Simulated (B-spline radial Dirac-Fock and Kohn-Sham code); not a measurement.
**Form factor and incoherent scattering function of Bi³⁷⁺**

System: bismuth as Bi³⁷⁺, 1s2 2s2 2p6 3s2 3p6 3d10 4s2 4p6 4d10.

Input file task.json (cfg lists n, l and occupation; rrms is the nuclear radius in fm):

```json
{"items": [{
  "Z": 83,
  "q": 37,
  "cfg": [[1, 0, 2], [2, 0, 2], [2, 1, 6], [3, 0, 2], [3, 1, 6], [3, 2, 10], [4, 0, 2], [4, 1, 6], [4, 2, 10]],
  "A": 209,
  "rrms": 5.5211,
  "do": ["scatter"],
  "s": [0.0, 0.08, 0.1, 0.13, 0.16, 0.19, 0.24, 0.3, 0.37, 0.45, 0.56, 0.69, 0.86, 1.06, 1.31, 1.62, 2.0, 2.47, 3.06, 3.78, 4.68, 5.79, 7.16],
  "pz": [0, 0.1, 0.2, 0.3, 0.4, 0.5, 0.6, 0.8, 1.0, 1.2, 1.4, 1.6, 1.8, 2.0, 2.5, 3.0, 4.0, 5.0, 7.0, 10.0, 15.0, 20.0, 30.0, 40.0, 60.0, 100.0],
  "hv_scatter": [2000, 5000, 10000, 50000, 100000, 200000, 500000, 1000000]
}]}
```

Command: `python xray_run.py task.json out`

Level of theory: relativistic Hartree-Fock (Dirac-Fock) wave functions, averaged over the configuration; a radial atomic solver. f₀ is the Fourier transform of the spherical electron density, S the Waller-Hartree incoherent function, and s = sin θ/λ.

```
s (Å⁻¹)      f₀       S
      0  46.000   0.000
   0.08  45.840   0.130
    0.1  45.751   0.202
   0.13  45.580   0.340
   0.16  45.367   0.512
   0.19  45.111   0.716
   0.24  44.594   1.126
    0.3  43.834   1.721
   0.37  42.770   2.536
   0.45  41.351   3.595
   0.56  39.122   5.200
   0.69  36.217   7.201
   0.86  32.271   9.812
   1.06  27.857  12.721
   1.31  23.215  16.058
   1.62  19.092  19.780
      2  15.956  23.666
   2.47  13.415  27.361
   3.06  10.692  30.678
   3.78   7.895  33.629
   4.68   5.789  36.370
   5.79   4.631  38.831
   7.16   3.775  40.937
```

f₀ starts at the number of electrons, 46, and has fallen to half at s ≈ 1.33 Å⁻¹. The sum of ⟨r²⟩ over the electrons is 3.394 bohr².

Values without a named source are computed, but for edge energies of neutral atoms, which are taken from tables.
